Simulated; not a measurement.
Computed with an electronic-structure code on PBE0-D4/def2-TZVP structures; ΔE is electronic, products minus reactants. CCSD(T)/CBS adds triple-zeta CCSD(T) − MP2 to the extrapolated MP2 energy (def2 sets, frozen cores). Functionals use def2-TZVPP. Each species was taken in one conformer, which may not be the lowest.

Reaction (ligand exchange at the Si–C bond): `C=C(F)C[SiH3]` + `C=C[Si](N)(O)F` → `C=C[Si](N)(F)O[SiH3]` + `C=C(C)F`

Problem. Is it downhill or uphill in electronic energy at CCSD(T)/CBS, and by how much? (An estimate is asked.)

Solution. The program gave: Downhill: ΔE = -1.15 eV.

Problem. What do these levels give: ωB97M-V, HF/def2-TZVPP, SCS-MP2/def2-TZVPP, CCSD/def2-TZVPP, MP2/def2-QZVPP, HF/CBS(def2)? (Best estimate.)

Solution. The program gave: ωB97M-V -1.13, HF/def2-TZVPP -1.40, SCS-MP2/def2-TZVPP -1.20, CCSD/def2-TZVPP -1.18, MP2/def2-QZVPP -1.16, HF/CBS(def2) -1.43 eV.

Largest T1 diagnostic among the species: 0.012.

In def2-TZVPP, CCSD(T) changes the Hartree–Fock value by +0.26 eV (the triples alone add +0.04 eV) and MP2 changes it by +0.26 eV. From PBE to PBE0 (25 % exact exchange), in def2-TZVPP and without D4, ΔE moves by −0.07 eV.

Wall times of runs on species here: PBE0-D4/def2-TZVP vibrational analysis (2 runs), 53 s to 3.8 min each. They ran on 4 threads of Arm Neoverse V1 (where recorded). Some shared hosts; development build.
